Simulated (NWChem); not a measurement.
BH₅O; SMILES of its parts B.O

```xyz
7

B     -0.0150     0.9413     0.0000
H     -0.6004     1.2262    -1.0283
H      1.1817     1.1965     0.0000
H     -0.6004     1.2262     1.0283
O     -0.0724    -0.7311     0.0000
H      0.4104    -1.0511    -0.7739
H      0.4104    -1.0511     0.7739
```
Atoms are numbered in this order, from 1.

Level: PBE0/def2-SVP (NWChem), optimised geometry, unscaled harmonic frequencies. 

```json
[
 {"frequency (cm⁻¹)": "192", "IR intensity (km/mol)": "46.4"},
 {"frequency (cm⁻¹)": "536", "IR intensity (km/mol)": "101.1"},
 {"frequency (cm⁻¹)": "618", "IR intensity (km/mol)": "157.2"},
 {"frequency (cm⁻¹)": "669", "IR intensity (km/mol)": "3.6"},
 {"frequency (cm⁻¹)": "953", "IR intensity (km/mol)": "78.8"},
 {"frequency (cm⁻¹)": "1035", "IR intensity (km/mol)": "18.8"},
 {"frequency (cm⁻¹)": "1143", "IR intensity (km/mol)": "9.9"},
 {"frequency (cm⁻¹)": "1160", "IR intensity (km/mol)": "5.9"},
 {"frequency (cm⁻¹)": "1176", "IR intensity (km/mol)": "103.0"},
 {"frequency (cm⁻¹)": "1618", "IR intensity (km/mol)": "84.6"},
 {"frequency (cm⁻¹)": "2459", "IR intensity (km/mol)": "66.5"},
 {"frequency (cm⁻¹)": "2548", "IR intensity (km/mol)": "219.0"},
 {"frequency (cm⁻¹)": "2582", "IR intensity (km/mol)": "206.1"},
 {"frequency (cm⁻¹)": "3821", "IR intensity (km/mol)": "83.6"},
 {"frequency (cm⁻¹)": "3916", "IR intensity (km/mol)": "165.5"}
]
```

| Quantity | Value |
|---|---|
| zero-point energy | 34.9 kcal/mol |
| thermal correction to the enthalpy at 298.15 K (with zero-point energy) | 38.0 kcal/mol |
| heat capacity Cv | 12.4 cal/(mol K) |
| entropy at 298.15 K and 1 atm (symmetry number 1) | 60.2 cal/(mol K) |
| dipole moment | 4.75 D |

Rigid rotor and harmonic oscillator.
